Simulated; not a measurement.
Gas-phase electronic energies from the program, PBE0-D4/def2-TZVP geometries. CCSD(T)/CBS adds triple-zeta CCSD(T) − MP2 to the extrapolated MP2 energy (def2 sets, frozen cores). Functionals use def2-TZVPP. B3LYP here is the variant with VWN-RPA as its local correlation; programs differ in this. HSE06 is defined as in plane-wave codes. For Ge outer-core shells are correlated without core-valence functions, which leaves a few kJ/mol of doubt a bond. Scalar relativity is left out up to krypton. One conformer a species, not always the lowest.

Reaction (formal exchange of groups at a Ge–C bond): `CC[CH2][GeH3]` + `FC1O[SiH2]1` → `F[C]1([GeH3])O[SiH2]1` + `CCC`

```csv
level,ΔE (kcal/mol),difference from CCSD(T)/CBS
LDA (SPW92),0.1,-0.8
PBE-D4,-0.4,-1.3
revPBE-D4,-0.4,-1.3
BLYP-D4,-1.2,-2.1
r2SCAN-D4,-0.2,-1.1
PBE0-D4,0.6,-0.3
B3LYP-D4,-0.3,-1.2
r2SCANh-D4,0.2,-0.7
r2SCAN0-D4,0.7,-0.2
HSE06-D4,0.6,-0.3
BHLYP-D4,0.5,-0.4
CAM-B3LYP-D4,0.2,-0.7
ωB97X-V,0.6,-0.3
ωB97M-V,0.5,-0.4
B2PLYP,0.3,-0.6
PBE,-0.2,-1.1
revPBE,-0.3,-1.2
BLYP,-0.8,-1.7
r2SCAN,-0.2,-1.1
PBE0,0.8,-0.1
B3LYP,0.0,-0.9
r2SCANh,0.2,-0.7
HSE06,0.8,-0.1
BHLYP,1.0,0.1
CAM-B3LYP,0.4,-0.5
LC-ωPBE,1.0,0.1
RPA@PBE/def2-TZVPP,0.8,-0.1
HF/def2-SVP,1.4,0.5
CCSD/def2-SVP,0.2,-0.7
CCSD(T)/def2-SVP,-0.1,-1.0
HF/def2-TZVPP,2.0,1.1
MP2/def2-TZVPP,1.3,0.4
SCS-MP2/def2-TZVPP,1.2,0.3
CCSD/def2-TZVPP,1.4,0.5
CCSD(T)/def2-TZVPP,1.0,0.1
MP2/def2-QZVPP,1.2,0.3
SCS-MP2/def2-QZVPP,1.1,0.2
HF/CBS(def2),2.0,1.1
MP2/CBS(def2),1.2,0.3
CCSD/CBS(def2),1.3,0.4
CCSD(T)/CBS,0.9,0
```

Largest T1 diagnostic among the species: 0.015.

At CCSD(T), def2-SVP lies −1.0 kcal/mol from the extrapolated value and def2-TZVPP +0.1 kcal/mol. From r2SCAN to r2SCAN0 (25 % exact exchange), in def2-TZVPP and without D4, ΔE moves by +1.0 kcal/mol. Leaving LDA and LC-ωPBE aside and taking each functional with its dispersion term where it has one, the values, not all of them listed here, spread over 2.5 kcal/mol, from BLYP-D4 to PBE-QIDH.

CCSD(T)/CBS has its own doubt, a few kJ/mol and more with outer-core shells, so smaller differences from it don't rank the levels.

Wall-clock times of runs on species here (7 to 14 atoms): revPBE-D4/def2-TZVPP single point (4 runs), 1.8 to 2.6 s each; LC-wPBE/def2-TZVPP single point (3 runs), 2.2 to 3.4 s each; r2SCAN0-D4/def2-TZVPP single point (4 runs), 4 to 7 s each; CCSD(T)/def2-SVP single point (4 runs), 1.9 to 11 s each; wB97M-V/def2-TZVPP single point (4 runs), 9 to 15 s each; PBE0-D4/def2-TZVP vibrational analysis (4 runs), 78 s to 3.4 min each. They ran on 2 to 4 threads of Arm Neoverse V1 or Intel Xeon at 2.8 GHz (where recorded). Some hosts were shared, so the times are rough. The program was a development build.
